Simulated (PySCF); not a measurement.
C5H2Cl2OS.
Z-matrix (Å and degrees, GFN2-xTB geometry), rows numbered from 1:
```
O 
C   1  1.1903
Cl  2  1.7780  1  119.71
C   2  1.4364  1  128.22  3   180.00
C   4  1.3762  2  130.40  1   179.94
C   5  1.3977  4  113.17  2  -179.99
C   6  1.3714  5  112.19  4     0.00
Cl  7  1.7006  6  126.15  5   179.99
S   7  1.7256  6  112.86  5     0.01
H   5  1.0743  4  122.98  2     0.01
H   6  1.0740  5  124.41  4  -179.99
```

Computed, not measured: PySCF, TDDFT B3LYP/def2-SVPD, vertical, gas phase, core orbitals frozen in the response.

Frontier orbitals with the atoms that hold most of them (Löwdin shares over 4%, at most four atoms; ? is withheld):

| orbital | ε (eV) | atoms |
| --- | --- | --- |
| HOMO-3 | -9.20 | Cl3 73%, O1 14%, C2 10% |
| HOMO-2 | -8.48 | O1 54%, Cl3 32%, C2 6% |
| HOMO-1 | -8.15 | ? |
| HOMO | ? | ? |
| LUMO | -2.84 | C2 16%, C7 16%, O1 15%, C5 14% |
| LUMO+1 | -0.54 | C6 25%, C7 16%, C2 11%, S9 10% |
| LUMO+2 | -0.53 | S9 51%, C4 12%, Cl3 10%, C7 9% |

Question: Which atoms hold the HOMO, and with what shares?

Answer: C4 (bonded to 2 C and S) 23%; C7 (bonded to C, Cl and S) 20%; Cl8 (bonded to C) 19%; C6 (bonded to 2 C and H) 12%. By element: carbon 54% or more, chlorine 19% or more.

Question: Give the leading atoms of the HOMO-1.

Answer: S9 (bonded to 2 C) 44%; C6 (bonded to 2 C and H) 18%; C5 (bonded to 2 C and H) 17%; C7 (bonded to C, Cl and S) 9%. By element: sulfur 44%, carbon 44% or more.

Question: What is the HOMO energy, and the HOMO–LUMO gap?

Answer: ε(HOMO) = -7.44 eV; the gap is 4.59 eV (0.1688 hartree).

Question: The HOMO–LUMO gap is 4.59 eV. Where does the response calculation put the lowest singlet, and from which orbitals?

Answer: S1 is at 4.33 eV (f = 0.353), 0.26 eV below the gap, made of HOMO→LUMO (95%). 

Question: Give energy, strength and leading configuration of S1, S2 and S3, and follow the Löwdin shares of the leading atoms from the occupied to the empty orbital.

Answer: 
- S1 (4.33 eV, f 0.353), HOMO→LUMO (95%): C4 23% → at most 15%, C7 20% → 16%, C2 at most 12% → 16%
- S2 (4.36 eV, f 0.0001), HOMO-2→LUMO (96%): O1 54% → 15%, Cl3 32% → at most 15%, C2 6% → 16%, C7 at most 4% → 16%
- S3 (4.77 eV, f 0.037), HOMO-1→LUMO (94%): S9 44% → at most 15%, C6 18% → at most 15%, C2 at most 9% → 16%, C7 9% → 16%

Löwdin shares depend on the basis, the more so with diffuse functions.

One conformer stands for the species.

Cost: the TDDFT B3LYP/def2-SVPD run behind this (11 atoms in its input) took 94 s (wall time) on one thread (processor not recorded).
